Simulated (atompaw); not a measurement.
**PBE PAW (atompaw) dataset for Hg (Z = 80), scalar-relativistic all-electron reference.**

The input file (atompaw 4.2.0.5):

```
Hg 80
GGA-PBE scalarrelativistic loggrid 2001 logderivrange -3 5 201
6 6 5 4 0 0
6 1 0
0 0 0
c
c
c
c
c
v
c
c
c
c
v
c
c
v
c
2
3.00 2.45 2.45 2.95
y
1.7
n
y
0.35
n
y
-0.2
n
bloechl besselshape
bessel
PWSCFOUT
UPFDX 0.0125d0 UPFXMIN -7.d0 UPFZMESH 80.d0
END
```

Command:

```bash
atompaw < Hg.input > Hg.log
```

The program printed (summary file):

```
[... start of the log left out ...]
   Valence                  :     -804.94937872816638

 PAW parameters:
       lmax =            2
         rc =    3.0161356563623154
        irc =         1524
   rc_shape =    2.4542100834032112
    rc_vloc =    2.4542100834032112
    rc_core =    2.9545883626265663
   Vloc: truncated form - Vps(r)=A.sin(qr)/r for r<rc
   Projector type: Bloechl + Gram-Schmidt ortho.
   Bessel compensation charge shape zeroed at   2.4542E+00

 Number of basis functions     6
 No.   n  nodes  l      Energy         Cp coeff         Occ
  1    6    5    0   -0.5010321E+00 -0.2242382E+01  0.2000000E+01
  2  999    6    0    0.1700000E+01 -0.4317760E+01  0.0000000E+00
  3    6    4    1   -0.7685222E-01 -0.3029127E+01  0.0000000E+00
  4  999    5    1    0.3500000E+00  0.8394600E+01  0.0000000E+00
  5    5    2    2   -0.7247280E+00  0.8124448E+01  0.1000000E+02
  6  999    3    2   -0.2000000E+00  0.9564050E+01  0.0000000E+00

 Eigenvalues of overlap operator (in the basis of projectors):
    1       -1.59133153E-02
    2        1.48661584E-01
    3        6.01805351E-01
    4        9.39823510E-01
    5        4.85407725E+00
    6        6.11083946E+00

The overlap operator has at least one negative eigenvalue!
It might be not positive definite...
Program is stopping.
This probably means that your projectors are too similar
or that your PAW basis is incomplete.
Advice: try to change your input parameters (f.i. : reference energies).
```

The run stopped because the overlap operator built from these waves and projectors is not positive definite.

The run took about 12 s on one core of a shared server CPU.
